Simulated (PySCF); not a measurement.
PySCF calculation with geometry from GFN2-xTB and PBE0/pcSseg-1 with gauge-including orbitals; fast rotation and ring inversion assumed for equivalent nuclei, one conformer, non-relativistic, isolated molecule.

δ = σ(ref) − σ, references computed at the same level: ¹H and ¹³C vs TMS. Shifts are as computed. Against solution values, carbons near 30 ppm lie about +3 ppm off and those near 130 ppm about +5 ppm; carbons on Cl a further +6 ppm. Of 1211 compounds with measured shifts, 218 miss one by over three times the rms of a fit or turn the order of signals round; such compounds aren't used in these exercises. Carbons bonded to Cl come out too deshielded. OH and NH positions are gas-phase values without hydrogen bonding to other molecules.

Question: Order these molecules by the shift of their most shielded carbon-bound hydrogen, lowest δ first.
A. C/C([SiH3])=C(/Cl)CC(Cl)Cl
B. C#C[P@@](=O)(O)C1CC1
C. CCCC1=C[SiH2]C=C1

Answer: B (0.69 ppm, hydrogen on a three-membered-ring carbon), C (1.12 ppm, hydrogen on a methyl carbon), A (2.22 ppm, hydrogen on an allylic methyl carbon).

Question: How many ¹³C and ¹H signals does each give (equivalence by symmetry and fast rotation, but not about amide C–N or C=N bonds)? `C[C@@]1(C(=O)Cl)C[C@H]1F`, `CCCC1=C[SiH2]C=C1`, `C/C([SiH3])=C(/Cl)CC(Cl)Cl`, `C#C[P@@](=O)(O)C1CC1`

Answer: C[C@@]1(C(=O)Cl)C[C@H]1F: 5 C, 4 H; CCCC1=C[SiH2]C=C1: 7 C, 7 H; C/C([SiH3])=C(/Cl)CC(Cl)Cl: 5 C, 4 H; C#C[P@@](=O)(O)C1CC1: 5 C, 7 H.

Time and hardware: 4 timed runs behind this (PBE0/pcSseg-1 NMR shielding; inputs of 14 to 20 atoms) took 26 s to 2.2 min of wall time each, on one thread of various AMD EPYC and Arm Neoverse processors. The hosts were shared with other jobs.
